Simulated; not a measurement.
The same atomization along the group C, Si, Ge, Sn.

Gas-phase electronic energies from the program, PBE0-D4/def2-TZVP geometries. CBS: MP2 limit from def2 TZ/QZ plus the TZ coupled-cluster correction, frozen cores. This one scheme is used for every species, atoms too. No spin–orbit coupling; open shells (•) take unrestricted orbitals. Spin–orbit coupling would lower the free atoms: a little for C, Cl, O, Si; clearly for Ge; strongly for Sn. Elements past krypton have def2 core potentials. Bonds to Ge, Sn are less sure, by a few kJ/mol each and by 10 to 20 or more in all where they break to atoms, as the def2 sets lack core-valence functions. Scalar relativity is left out up to krypton. One conformer a species, not always the lowest.

Problem. Order these by ΔE at CCSD(T)/CBS, lowest first. (Best estimate.)
A. `[OH][Ge]([OH])([OH])[Cl]` → Cl• + 3 H• + 3 O• + Ge•
B. `O[Si](O)(O)Cl` → Cl• + 3 H• + 3 O• + Si•
C. `OC(O)(O)Cl` → Cl• + 3 H• + 3 O• + C•
D. `[OH][Sn]([OH])([OH])[Cl]` → Cl• + 3 H• + 3 O• + Sn•

Solution. D (+2745.2 kJ/mol), A (+2903.3 kJ/mol), C (+2995.1 kJ/mol), B (+3251.1 kJ/mol).

Largest T1 diagnostic: 0.014, for `[OH][Sn]([OH])([OH])[Cl]`.

For atomizations the MP2-based limit and the directly extrapolated one differ by several kJ/mol either way, and by 10 to 25 for some Ge, Se and Sn compounds, so smaller differences from it don't rank the levels.

Wall times of runs on species here (8 atoms): PBE0-D4/def2-TZVP relaxation (4 runs), 9.5 to 40 s each on 2 to 4 threads, plus one NVIDIA H100 GPU for one of the runs; PBE0-D4/def2-TZVP vibrational analysis (3 runs), 70 s to 2.5 min each on 2 to 4 threads. They ran on various AMD EPYC and Arm Neoverse processors. The hosts and some GPUs were shared, and the program was a development build.
